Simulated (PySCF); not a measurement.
Isomers of C6H12F2O.

All values: CAM-B3LYP/def2-SVPD (PySCF) at PBE0-D3(BJ)/def2-SVP geometries, gas phase, one conformer each. Core orbitals are frozen in the response; Δα² is half the sum of the squared differences of the principal polarisabilities.

(1) Rank by HOMO energy, lowest first.
A. `[CH3:1][CH2:2][O:3][C@H:4]([CH2:5][CH3:6])[CH:7]([F:8])[F:9]` with C1–C2–O3–C4 179°, C2–O3–C4–C5 -145°, O3–C4–C5–C6 62°, O3–C4–C7–F8 -64°
B. `[CH3:1][C:2]([CH3:3])([F:4])[O:5][C:6]([CH3:7])([CH3:8])[F:9]` with C1–C2–O5–C6 176°, C2–O5–C6–C7 176°
C. `[CH3:1][C@H:2]([CH2:3][F:4])[O:5][C:6]([CH3:7])([CH3:8])[F:9]` with C1–C2–C3–F4 59°, C1–C2–O5–C6 -127°, C2–O5–C6–C7 65°

(2) Rank by vertical ionisation energy (ΔSCF), lowest first.
A. `[CH3:1][C@H:2]([CH2:3][F:4])[O:5][C:6]([CH3:7])([CH3:8])[F:9]` with C1–C2–C3–F4 59°, C1–C2–O5–C6 -127°, C2–O5–C6–C7 65°
B. `[CH3:1][CH2:2][O:3][C@H:4]([CH2:5][CH3:6])[CH:7]([F:8])[F:9]` with C1–C2–O3–C4 179°, C2–O3–C4–C5 -145°, O3–C4–C5–C6 62°, O3–C4–C7–F8 -64°
C. `[CH3:1][C:2]([CH3:3])([F:4])[O:5][C:6]([CH3:7])([CH3:8])[F:9]` with C1–C2–O5–C6 176°, C2–O5–C6–C7 176°

Results:

(1) B (-10.38 eV), C (-9.62 eV), A (-9.16 eV).

(2) B (9.90 eV), A (10.31 eV), C (11.08 eV).

All values together:

```json
{"SMILES": "CC(C)O[C@H](C)C(F)F", "μ (D)": "2.14", "HOMO (eV)": "-9.14", "LUMO (eV)": "1.29", "α (Å³)": "11.95", "Δα (Å³)": "2.36", "ΔSCF removal energy (eV)": "9.82"}
{"SMILES": "CC(C)(F)OC(C)(C)F", "μ (D)": "0.36", "HOMO (eV)": "-10.38", "LUMO (eV)": "1.28", "α (Å³)": "11.76", "Δα (Å³)": "1.98", "ΔSCF removal energy (eV)": "11.08"}
{"SMILES": "COC(C)(C)CC(F)F", "μ (D)": "3.26", "HOMO (eV)": "-9.13", "LUMO (eV)": "1.14", "α (Å³)": "11.77", "Δα (Å³)": "1.31", "ΔSCF removal energy (eV)": "9.88"}
{"SMILES": "C[C@H](CF)OC(C)(C)F", "μ (D)": "2.59", "HOMO (eV)": "-9.62", "LUMO (eV)": "1.19", "α (Å³)": "11.82", "Δα (Å³)": "2.16", "ΔSCF removal energy (eV)": "10.31"}
{"SMILES": "CCO[C@H](CC)C(F)F", "μ (D)": "1.59", "HOMO (eV)": "-9.16", "LUMO (eV)": "1.32", "α (Å³)": "11.96", "Δα (Å³)": "2.16", "ΔSCF removal energy (eV)": "9.90"}
```

Conformers: `[CH3:1][CH:2]([CH3:3])[O:4][C@H:5]([CH3:6])[CH:7]([F:8])[F:9]` with C1–C2–O4–C5 157°, C2–O4–C5–C6 -111°, O4–C5–C7–F8 -66°; `[CH3:1][C:2]([CH3:3])([F:4])[O:5][C:6]([CH3:7])([CH3:8])[F:9]` with C1–C2–O5–C6 176°, C2–O5–C6–C7 176°; `[CH3:1][O:2][C:3]([CH3:4])([CH3:5])[CH2:6][CH:7]([F:8])[F:9]` with C1–O2–C3–C4 56°, O2–C3–C6–C7 -56°, C3–C6–C7–F8 -73°; `[CH3:1][C@H:2]([CH2:3][F:4])[O:5][C:6]([CH3:7])([CH3:8])[F:9]` with C1–C2–C3–F4 59°, C1–C2–O5–C6 -127°, C2–O5–C6–C7 65°; `[CH3:1][CH2:2][O:3][C@H:4]([CH2:5][CH3:6])[CH:7]([F:8])[F:9]` with C1–C2–O3–C4 179°, C2–O3–C4–C5 -145°, O3–C4–C5–C6 62°, O3–C4–C7–F8 -64°.

Problem. By how much does the ΔSCF value exceed −ε(HOMO) over the species that have both?

Solution. By 0.68 to 0.75 eV, 0.71 eV on average, over 5 species.

Timing: 5 timed runs behind this (TDDFT CAM-B3LYP/def2-SVPD; inputs of 21 atoms) took 5.8 to 12 min of wall time each (median 6.1 min), on one thread of Arm Neoverse N1 or Arm Neoverse V1. The hosts were shared with other jobs, which can slow a run.
